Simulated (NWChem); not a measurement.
BH4OF; SMILES of its parts BF.O

```xyz
7

B     -0.6833     0.2615     0.0000
H     -1.2937     0.1639     1.0510
H     -1.2937     0.1639    -1.0510
F      0.3447     1.1746     0.0000
O      0.1735    -1.2216     0.0000
H      0.7567    -1.2170     0.7731
H      0.7567    -1.2170    -0.7731
```
Atoms are numbered in this order, from 1.

Program: NWChem. Coordinates come from a PBE0/def2-SVP optimisation. Vertical excitations in the gas phase; the lowest state need not have the same character in each row.

### Question
Among these, which level gives the lowest value of “lowest excitation, singlet (eV)”?
A. Hartree-Fock/aug-cc-pVDZ, CIS
B. PBE/aug-cc-pVDZ, TDA
C. B3LYP/aug-cc-pVDZ, TDA

### Answer
B, PBE/aug-cc-pVDZ, TDA. Values: PBE/aug-cc-pVDZ, TDA 4.86; B3LYP/aug-cc-pVDZ, TDA 5.66; Hartree-Fock/aug-cc-pVDZ, CIS 8.29
